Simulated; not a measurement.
Results of a calculation; reference values are marked as such.
Th+, 89 electrons, occupied as [Rn] 6d1 7s2. Level of theory: scalar-relativistic Kohn-Sham, PBEsol, spin-polarised, spherical densities, finite nucleus; open shells are filled with parallel spins first (spin-orbit coupling, left out, can overturn this in heavy ions); Fermi nuclear charge, rms radius 5.7848 fm (a radial shooting solver on a logarithmic mesh with Libxc functionals).

Normalised radial functions P(r) = r R(r), r in bohr:

```
   r/bohr * 6s down, o 7s up, + 6d down (the largest magnitude, 0.97, reaches the edge; | marks zero, & curves that meet)
 0.001053                             +o*
 0.001438                             +o*
 0.001981                             +o *
 0.002706                             +o *
 0.003727                             +o *
 0.005091                             +o  *
 0.007011                             +o *
 0.009578                             +o *
  0.01319                             &*
  0.01802                            *&
  0.02482                          * o|+
   0.0339                        *  o |+
  0.04669                        *  o | +
  0.06378                             &  +
  0.08784                             | o +*
     0.12                             |  &   *
   0.1653                             &*
   0.2258                    *    &   |
   0.3109                     *  + o  |
   0.4247                             +  o   *
   0.5849                             |     o+       *
   0.7991                             o*      +
      1.1        *            o       |+
    1.503  *               +    o     |
     2.07           +*                |     o
    2.828            +          *     |               o
    3.895                 +          *|               o
    5.321                        +    *        o
    7.328                            +*  o
    10.01                             &
```

6s down: eigenvalue -53.219 eV, 5 radial nodes at r = 0.0160, 0.0655, 0.168, 0.372, 0.814 bohr, <r> = 1.53 bohr, 90 % of the charge inside 2.16 bohr. 7s up: eigenvalue -10.333 eV, 6 radial nodes at r = 0.0160, 0.0655, 0.168, 0.369, 0.790, 1.81 bohr, <r> = 3.68 bohr, 90 % of the charge inside 5.23 bohr. 6d down (empty): eigenvalue -9.267 eV, 3 radial nodes at r = 0.160, 0.430, 1.12 bohr, <r> = 2.86 bohr, 90 % of the charge inside 4.31 bohr.

The run behind this needed 0.25 s of wall time on one thread (processor not recorded).
